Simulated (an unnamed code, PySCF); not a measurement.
Stretching the O4–H5 bond in GaH5O2 (SMILES O.[OH][GaH2]) (multiplicity 1 held, fragments rigid). Energies count from the point at 0.961 Å.
Geometry at that point (charge 0, multiplicity 1):
```xyz
8

Ga     0.4684    -0.2602    -0.1640
H      0.8584    -1.5572     0.6207
H      1.4224     0.7688    -0.8582
O     -1.2645    -0.2066    -0.8197
H     -1.7315    -1.0457    -0.7851
O     -0.4406     1.0721     1.3246
H     -1.2664     0.9820     0.8045
H     -0.1617     1.9942     1.2641
```

R- and RO- levels are restricted; in cc, def2 and unpolarised 6-31G sets they are followed outwards from rest. U- levels take the lowest unrestricted solution at each point, which mixes spins at long bonds. Active spaces are followed from a long bond inwards. Curves can end on different states.

Correlated levels freeze the cores. Filled d and f shells under p-block atoms count as core. Rows in LANL2DZ carry no dispersion term and start afresh at each structure. LANL2DZ brings its own core potentials from Na on.

Codes used: unnamed code (Gaussian basis) for Hartree–Fock, density functionals and correlated methods; PySCF for LANL2DZ rows. Each number belongs to the level named beside it.

```csv
level,energy at R = 3.075 Å (eV)
U-HF/LANL2DZ,3.519
U-HF/cc-pVTZ,3.720
R-B3LYP/LANL2DZ,[?]
U-wB97X-V/cc-pVTZ,5.161
U-MP2/cc-pVTZ,[?]
R-SCS-MP2/cc-pVTZ,5.948
R-CCSD/cc-pVTZ,5.985
"FIC-NEVPT4(SD) on CASSCF(4,3)/cc-pVTZ",5.242
"FIC-MRCISD on CASSCF(4,3)/cc-pVTZ",5.072
```

At this length R-CCSD, built on a closed-shell determinant, ends too high: its 5.985 eV reflects a failure of the method for a broken bond and is not the bond's true energy.

Q: What belongs in the gaps?

A: 
- R-B3LYP/LANL2DZ, energy at R = 3.075 Å (eV): 6.921
- U-MP2/cc-pVTZ, energy at R = 3.075 Å (eV): 5.466

Doubts at one or more of the structures used: a spin-contaminated determinant (U-HF/LANL2DZ, U-HF/cc-pVTZ, U-wB97X-V/cc-pVTZ, U-MP2/cc-pVTZ); a restricted determinant that unrestricted orbitals would lower (R-SCS-MP2/cc-pVTZ, R-CCSD/cc-pVTZ); other coupled-cluster roots lie near (R-CCSD/cc-pVTZ); active orbitals that take no part (FIC-NEVPT4(SD) on CASSCF(4,3)/cc-pVTZ, FIC-MRCISD on CASSCF(4,3)/cc-pVTZ).

The unnamed code is an electronic-structure program.
